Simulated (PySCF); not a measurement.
C4H3N2 (SMILES [c]1cnccn1), doublet, geometry from GFN2-xTB; B3LYP/6-31G, IEF-PCM(n-hexane) (PySCF).

Here is a job for PySCF.
```python
from pyscf import gto, scf, dft, solvent

mol = gto.Mole()
mol.atom = '''
    C     0.94981962    0.99446275    0.00309143
    N    -0.28982041    1.33304898   -0.00013656
    C    -1.25884528    0.43465061   -0.00323323
    C    -0.88376033   -0.90452720   -0.00286618
    N     0.38711950   -1.25741399    0.00044031
    C     1.33544724   -0.34372978    0.00348783
    H    -2.28641454    0.76925018   -0.00588240
    H    -1.61069132   -1.70419822   -0.00525117
    H     2.36004480   -0.67963519    0.00612822
'''
mol.basis = '6-31g'
mol.spin = 1
mol.verbose = 4
mol.build()

mf = dft.UKS(mol)
mf.xc = 'b3lyp'
mf = mf.PCM()
mf.with_solvent.method = 'IEF-PCM'
mf.with_solvent.eps = 1.8819
mf.with_solvent.vdw_scale = 1.1
mf.kernel()
```

Question: What does PySCF print? Leave out banner, timings and long lists.

Answer: 
```
PySCF version 2.14.0

[INPUT] verbose = 4
[INPUT] num. atoms = 9
[INPUT] num. electrons = 41
[INPUT] charge = 0
[INPUT] spin (= nelec alpha-beta = 2S) = 1
[INPUT] symmetry False subgroup None
[INPUT] Mole.unit = angstrom
[INPUT] Symbol           X                Y                Z      unit          X                Y                Z       unit  Magmom
[INPUT]  1 C      0.949819620000   0.994462750000   0.003091430000 AA    1.794898949538   1.879262238582   0.005841956033 Bohr   0.0
[INPUT]  2 N     -0.289820410000   1.333048980000  -0.000136560000 AA   -0.547681200209   2.519097482831  -0.000258061000 Bohr   0.0
[INPUT]  3 C     -1.258845280000   0.434650610000  -0.003233230000 AA   -2.378872812401   0.821370612775  -0.006109919198 Bohr   0.0
[INPUT]  4 C     -0.883760330000  -0.904527200000  -0.002866180000 AA   -1.670064983455  -1.709308680220  -0.005416295224 Bohr   0.0
[INPUT]  5 N      0.387119500000  -1.257413990000   0.000440310000 AA    0.731549832479  -2.376168066297   0.000832065310 Bohr   0.0
[INPUT]  6 C      1.335447240000  -0.343729780000   0.003487830000 AA    2.523629537406  -0.649555145057   0.006591043469 Bohr   0.0
[INPUT]  7 H     -2.286414540000   0.769250180000  -0.005882400000 AA   -4.320697287823   1.453672161472  -0.011116124955 Bohr   0.0
[INPUT]  8 H     -1.610691320000  -1.704198220000  -0.005251170000 AA   -3.043765466014  -3.220467897771  -0.009923273134 Bohr   0.0
[INPUT]  9 H      2.360044800000  -0.679635190000   0.006128220000 AA    4.459838313704  -1.284324373717   0.011580657431 Bohr   0.0

nuclear repulsion = 201.777229225701
number of shells = 36
number of NR pGTOs = 144
number of NR cGTOs = 60
basis = 6-31g
ecp = {}

******** <class 'pyscf.solvent._attach_solvent.PCMUKS'> ********
method = PCMUKS
initial guess = minao
damping factor = 0
level_shift factor = 0
DIIS = <class 'pyscf.scf.diis.CDIIS'>
diis_start_cycle = 1
diis_space = 8
diis_damp = 0
SCF conv_tol = 1e-09
SCF conv_tol_grad = None
SCF max_cycles = 50
direct_scf = True
direct_scf_tol = 1e-13
number electrons alpha = 21  beta = 20
XC library pyscf.dft.libxc version 7.1.2
    S. Lehtola, C. Steigemann, M. J. T. Oliveira, and M. A. L. Marques,  SoftwareX 7, 1–5 (2018)
XC functionals = b3lyp
    P. J. Stephens, F. J. Devlin, C. F. Chabalowski, and M. J. Frisch,  J. Phys. Chem. 98, 11623 (1994)
radial grids:
    Treutler-Ahlrichs [JCP 102, 346 (1995); DOI:10.1063/1.469408] (M4) radial grids

becke partition: Becke, JCP 88, 2547 (1988); DOI:10.1063/1.454033
pruning grids: <function nwchem_prune>
grids dens level: 3
symmetrized grids: False
atomic radii adjust function: <function treutler_atomic_radii_adjust>
small_rho_cutoff = 0
******** <class 'pyscf.solvent.pcm.PCM'> (In testing) ********

WARN: PCM is an experimental feature. It is still in testing.
Features and APIs may be changed in the future.

lebedev_order = 29 (302 grids per sphere)
eps = 1.8819
frozen = False
Set gradient conv threshold to 3.16228e-05
tot grids = 113704
PCM E_diel = -0.000187162019774475
Solvent Energy = -0.000187162019774475
init E= -264.78673636263

PCM E_diel = -0.00589964432182984
Solvent Energy = -0.00589964432182984
cycle= 1 E= -263.531160973205  delta_E= 1.26  |g|= 0.141  |ddm|= 2.46
PCM E_diel = -0.00309920385468564
Solvent Energy = -0.00309920385468564
cycle= 2 E= -263.534568010318  delta_E= -0.00341  |g|= 0.164  |ddm|= 0.474
PCM E_diel = -0.00434455149014686
Solvent Energy = -0.00434455149014686
cycle= 3 E= -263.546201522361  delta_E= -0.0116  |g|= 0.041  |ddm|= 0.181
PCM E_diel = -0.00427862840641684
Solvent Energy = -0.00427862840641684
cycle= 4 E= -263.546935769317  delta_E= -0.000734  |g|= 0.0155  |ddm|= 0.058
PCM E_diel = -0.00416918703473195
Solvent Energy = -0.00416918703473195
cycle= 5 E= -263.547079892978  delta_E= -0.000144  |g|= 0.00857  |ddm|= 0.0275
PCM E_diel = -0.00420148591790351
Solvent Energy = -0.00420148591790351
cycle= 6 E= -263.547130511627  delta_E= -5.06e-05  |g|= 0.00284  |ddm|= 0.014
PCM E_diel = -0.00419221939506399
Solvent Energy = -0.00419221939506399
cycle= 7 E= -263.547140202436  delta_E= -9.69e-06  |g|= 0.00156  |ddm|= 0.00679
PCM E_diel = -0.00419282128578197
Solvent Energy = -0.00419282128578197
cycle= 8 E= -263.547142971156  delta_E= -2.77e-06  |g|= 0.000845  |ddm|= 0.00323
PCM E_diel = -0.0041937028567249
Solvent Energy = -0.0041937028567249
cycle= 9 E= -263.547144371305  delta_E= -1.4e-06  |g|= 0.00063  |ddm|= 0.00275
PCM E_diel = -0.00419271557261584
Solvent Energy = -0.00419271557261584
cycle= 10 E= -263.547144769776  delta_E= -3.98e-07  |g|= 0.000247  |ddm|= 0.00104
PCM E_diel = -0.00419281956477146
Solvent Energy = -0.00419281956477146
cycle= 11 E= -263.547144985146  delta_E= -2.15e-07  |g|= 9.69e-05  |ddm|= 0.00125
PCM E_diel = -0.00419329725685674
Solvent Energy = -0.00419329725685674
cycle= 12 E= -263.54714499634  delta_E= -1.12e-08  |g|= 8.24e-05  |ddm|= 0.000249
PCM E_diel = -0.00419278867517032
Solvent Energy = -0.00419278867517032
cycle= 13 E= -263.547145002118  delta_E= -5.78e-09  |g|= 3.35e-05  |ddm|= 0.000173
PCM E_diel = -0.00419302395931221
Solvent Energy = -0.00419302395931221
cycle= 14 E= -263.547145002926  delta_E= -8.08e-10  |g|= 9.75e-06  |ddm|= 6.83e-05
PCM E_diel = -0.00419286251369684
Solvent Energy = -0.00419286251369684
Extra cycle  E= -263.54714500293  delta_E= -3.87e-12  |g|= 1.36e-05  |ddm|= 2.68e-05
converged SCF energy = -263.54714500293  <S^2> = 0.75486488  2S+1 = 2.004859
```
